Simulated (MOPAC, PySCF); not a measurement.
Ge2O4 started as a ring, neutral singlet in the gas phase. The multiplicity was assumed; other spin states weren't computed.

Cartesian coordinates (Å):
```xyz
6

Ge     1.1969     0.0004     0.5411
Ge    -1.1969    -0.0004    -0.5411
O     -0.0021     1.2450     0.0040
O      0.0022    -1.2450    -0.0040
O      2.6789     0.0005     1.2111
O     -2.6788    -0.0005    -1.2111
```
Charge 0, multiplicity 1.

All levels are single points at this geometry (B3LYP-D3(BJ)/def2-SVP); Pople sets use spherical d functions. Orbital energies aren't observables, and empty levels follow the basis.

```json
[
 {"level": "PBE-D3(BJ)/def2-SVP in PySCF", "HOMO (eV)": "-7.46", "LUMO (eV)": "-4.19", "gap (eV)": "3.27", "dipole (D)": "0.00", "vertical IE, Delta-SCF (eV)": "10.56"},
 {"level": "ωB97X-D3(BJ)/def2-SVP in PySCF", "HOMO (eV)": "-11.58", "LUMO (eV)": "-1.27", "gap (eV)": "10.31", "dipole (D)": "0.00", "vertical IE, Delta-SCF (eV)": "11.78"},
 {"level": "B3LYP/6-311+G** (LANL2DZ on Ge) in PySCF", "HOMO (eV)": "-9.23", "LUMO (eV)": "-4.04", "gap (eV)": "5.19", "dipole (D)": "0.00", "vertical IE, Delta-SCF (eV)": "–"},
 {"level": "B3LYP/6-31G* in PySCF", "HOMO (eV)": "-8.84", "LUMO (eV)": "-3.75", "gap (eV)": "5.09", "dipole (D)": "0.00", "vertical IE, Delta-SCF (eV)": "11.03"},
 {"level": "B3LYP/LANL2DZ in PySCF", "HOMO (eV)": "-9.27", "LUMO (eV)": "-4.11", "gap (eV)": "5.16", "dipole (D)": "0.00", "vertical IE, Delta-SCF (eV)": "–"},
 {"level": "M06-2X/6-31G* in PySCF", "HOMO (eV)": "-10.70", "LUMO (eV)": "-2.39", "gap (eV)": "8.31", "dipole (D)": "0.00", "vertical IE, Delta-SCF (eV)": "–"},
 {"level": "PBE/6-31G* in PySCF", "HOMO (eV)": "-7.52", "LUMO (eV)": "-4.31", "gap (eV)": "3.21", "dipole (D)": "0.00", "vertical IE, Delta-SCF (eV)": "10.60"},
 {"level": "SVWN5/6-31G* in PySCF", "HOMO (eV)": "-7.76", "LUMO (eV)": "-4.62", "gap (eV)": "3.14", "dipole (D)": "0.00", "vertical IE, Delta-SCF (eV)": "–"},
 {"level": "HF/6-31G* in PySCF", "HOMO (eV)": "-13.17", "LUMO (eV)": "-0.04", "gap (eV)": "13.14", "dipole (D)": "0.00", "vertical IE, Delta-SCF (eV)": "–"},
 {"level": "HF/STO-3G in PySCF", "HOMO (eV)": "-7.38", "LUMO (eV)": "5.58", "gap (eV)": "12.96", "dipole (D)": "0.00", "vertical IE, Delta-SCF (eV)": "–"},
 {"level": "AM1 in MOPAC", "HOMO (eV)": "-11.49", "LUMO (eV)": "-2.32", "gap (eV)": "9.17", "dipole (D)": "0.00", "vertical IE, Delta-SCF (eV)": "–"},
 {"level": "PM6 in MOPAC", "HOMO (eV)": "-11.30", "LUMO (eV)": "-1.60", "gap (eV)": "9.70", "dipole (D)": "0.00", "vertical IE, Delta-SCF (eV)": "–"},
 {"level": "PM7 in MOPAC", "HOMO (eV)": "-10.47", "LUMO (eV)": "-2.38", "gap (eV)": "8.09", "dipole (D)": "0.00", "vertical IE, Delta-SCF (eV)": "–"}
]
```
